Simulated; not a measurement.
Values are calculated unless marked as measured or tabulated.
All-electron atom: O2+ in 1s1 2s2 2p2 3d1 (not the ground configuration).

Code: a radial shooting solver on a logarithmic mesh with Libxc functionals. Model: non-relativistic Kohn-Sham, PBE, spin-polarised, spherical densities, point nucleus; open shells are filled with parallel spins first.

Energy parts (eV):
| part | energy |
|---|---|
| total | -1414.140 |
| kinetic | 1411.215 |
| electron-nucleus | -3179.967 |
| Hartree | 508.107 |
| exchange-correlation | -153.495 |

Orbitals (lengths in bohr, moments of r in powers of bohr; r(max) is where P^2 peaks; r(90%) holds 90 % of the orbital's charge):
orbital  occ.  eigenvalue (eV)   <1/r>  r(90%)  r(max)
1s up       1        -655.3034   7.916   0.340  0.1255
1s down     0        -605.2235   7.781   0.349  0.1272
2s up       1         -79.1593   1.607    1.42  0.7496
2s down     1         -71.7239   1.546    1.48  0.7741
2p up       2         -66.0309   1.573    1.36  0.6209
2p down     0         -57.2305   1.465    1.46  0.6642
3d up       1         -11.7754  0.3914    4.79   2.639

The highest occupied level is 3d up at -11.775 eV. The configuration is held as typed, so some empty levels lie below it. The electron density at the nucleus is 185.8 e/bohr^3. Spin moment in Bohr magnetons: 4. Summed over all electrons, <r^2> = 14.94 bohr^2, which gives a Langevin (diamagnetic) susceptibility term of -11.8 x 10^-6 cm^3/mol.

The calculation behind this took 0.07 s of wall time on one thread (processor not recorded).
